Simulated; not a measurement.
Ra3.5+, configuration [Xe] 4f14 5d10 6p6 6s(up 0.5, down 0) (fractional occupations, a model configuration).

Calculated with a radial shooting solver on a logarithmic mesh with Libxc functionals: scalar-relativistic Kohn-Sham, PBE, spin-polarised, spherical densities, finite nucleus; Fermi nuclear charge, rms radius 5.7211 fm.

Energy parts (hartree):
part                       energy
total                 -24959.2767
kinetic                28823.4268
electron-nucleus      -62643.6008
Hartree                 9295.9432
exchange-correlation    -435.0458

Orbitals (lengths in bohr, moments of r in powers of bohr; r(90%) holds 90 % of the orbital's charge):
orbital  occ.  eigenvalue (hartree)  r(90%)   <1/r>       <r^4>      <r^2>
1s up       1             -3827.600  0.0269   113.5   2.475e-07  0.0002963
1s down     1             -3827.599  0.0269   113.5   2.475e-07  0.0002963
2s up       1             -704.5322  0.0954   26.72  0.00003462   0.004453
2s down     1             -704.5316  0.0954   26.72  0.00003462   0.004453
2p up       3             -594.1598  0.0922   22.83  0.00003024   0.003896
2p down     3             -594.1592  0.0922   22.83  0.00003024   0.003896
3s up       1             -175.7106   0.232   9.882    0.001227    0.02853
3s down     1             -175.7099   0.232   9.882    0.001227    0.02853
3p up       3             -144.6848   0.241   8.774    0.001420    0.03012
3p down     3             -144.6841   0.241   8.774    0.001420    0.03012
3d up       5             -115.8281   0.226   8.181    0.001092    0.02502
3d down     5             -115.8274   0.226   8.181    0.001092    0.02502
4s up       1             -44.04560   0.492   4.293     0.02551     0.1334
4s down     1             -44.04456   0.492   4.293     0.02551     0.1334
4p up       3             -33.88785   0.533   3.816     0.03483     0.1543
4p down     3             -33.88670   0.533   3.816     0.03483     0.1543
4d up       5             -23.01276   0.569   3.444     0.04478     0.1699
4d down     5             -23.01145   0.569   3.444     0.04477     0.1699
4f up       7             -11.25942   0.605   3.087     0.05749     0.1771
4f down     7             -11.25805   0.605   3.087     0.05748     0.1771
5s up       1             -10.13283    1.03   1.892      0.5036     0.5978
5s down     1             -10.13040    1.03   1.892      0.5032     0.5976
5p up       3              -7.09580    1.18   1.636      0.8367     0.7626
5p down     3              -7.09274    1.17   1.636      0.8347     0.7619
5d up       5              -3.76049    1.45   1.329       1.897      1.113
5d down     5              -3.75437    1.45   1.331       1.887      1.110
6s up     0.5              -2.41869    2.29  0.8048       12.15      2.932
6s down     0              -2.40254    2.30  0.8042       12.23      2.939
6p up       3              -1.68240    2.76  0.6607       25.38      4.210
6p down     3              -1.66896    2.77  0.6583       25.74      4.237

The highest occupied level is 6p down at -45.415 eV. The configuration is held as typed, so some empty levels lie below it. The density falls to 0.001 e/bohr^3 at r = 3.69 bohr. The spin density at the nucleus is 441.3 e/bohr^3 (1s 1.3, 2s 0.4, 3s 0.2, 4s 0.0, 5s 0.0, 6s 439.4). Spin moment in Bohr magnetons: 0.5. The electron density at the nucleus is 4.847e+06 e/bohr^3 (large components only).

The run behind this needed 0.24 s on one thread (processor not recorded).
